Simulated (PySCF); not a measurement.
Members of one family of related compounds. Computed with TDDFT CAM-B3LYP/def2-SVPD, vertical, gas phase, core orbitals frozen in the response (PySCF). Geometries: PBE0-D3(BJ)/def2-SVP; one conformer of each isolated species. Triplets are in the Tamm–Dancoff approximation.

**Question.** Rank by computed HOMO–LUMO gap, highest first.
A. `BCN(C)[SiH2]N(C)C`
B. `CN(C)[SiH2]N(C)CB(Cl)Cl`
C. `CN(C)[SiH2]N(C)CB(O)O`
D. `CN(C)[SiH2]N(C)CB(F)F`
E. `CCN(C)[SiH2]N(C)C`

**Answer.** E (8.79 eV), D (8.61 eV), C (8.43 eV), B (7.90 eV), A (7.24 eV).

```csv
SMILES,gap (eV),f (S1),S1 (eV),LUMO (eV),HOMO (eV),S1 mainly
CCN(C)[SiH2]N(C)C,8.79,0.011,5.91,1.22,-7.56,H→L (53%)
CN(C)[SiH2]N(C)CB(F)F,8.61,0.003,5.69,0.87,-7.73,H-1→L+1 (30%)
CN(C)[SiH2]N(C)CB(O)O,8.43,0.008,5.77,0.75,-7.69,H→L (69%)
CN(C)[SiH2]N(C)CB(Cl)Cl,7.90,0.110,4.69,0.12,-7.78,H→L (56%)
BCN(C)[SiH2]N(C)C,7.24,0.000,3.96,-0.26,-7.50,H→L (84%)
```

H and L stand for HOMO and LUMO.

- `CCN(C)[SiH2]N(C)C`: Löwdin shares by element: HOMO nitrogen 54%, silicon 7%, carbon 5% or more (atoms not listed hold the other 33%); LUMO carbon 25% or more, silicon 14% (atoms not listed hold the other 61%).
- `CN(C)[SiH2]N(C)CB(F)F`: Löwdin shares by element: HOMO nitrogen 54%, silicon 7%, carbon 6% or more (atoms not listed hold the other 32%); LUMO boron 45%, silicon 6%, fluorine 6% or more, carbon 6% or more (atoms not listed hold the other 38%).
- `CN(C)[SiH2]N(C)CB(O)O`: Löwdin shares by element: HOMO nitrogen 54%, carbon 18% or more (atoms not listed hold the other 28%); LUMO boron 35%, hydrogen 14% or more, oxygen 13% or more (atoms not listed hold the other 38%).
- `CN(C)[SiH2]N(C)CB(Cl)Cl`: Löwdin shares by element: HOMO nitrogen 52%, silicon 6%, carbon 6% or more (atoms not listed hold the other 36%); LUMO boron 44%, chlorine 33%, nitrogen 8% or more.
- `BCN(C)[SiH2]N(C)C`: Löwdin shares by element: HOMO nitrogen 53%, carbon 8% or more, silicon 7% (atoms not listed hold the other 32%); LUMO boron 54%, hydrogen 21% or more, carbon 14% or more.


Timing: 5 timed runs behind this (TDDFT CAM-B3LYP/def2-SVPD; inputs of 23 to 25 atoms) took 7.2 to 13 min of wall time each (median 9.7 min), on one thread of various Arm Neoverse processors. The hosts were shared with other jobs.
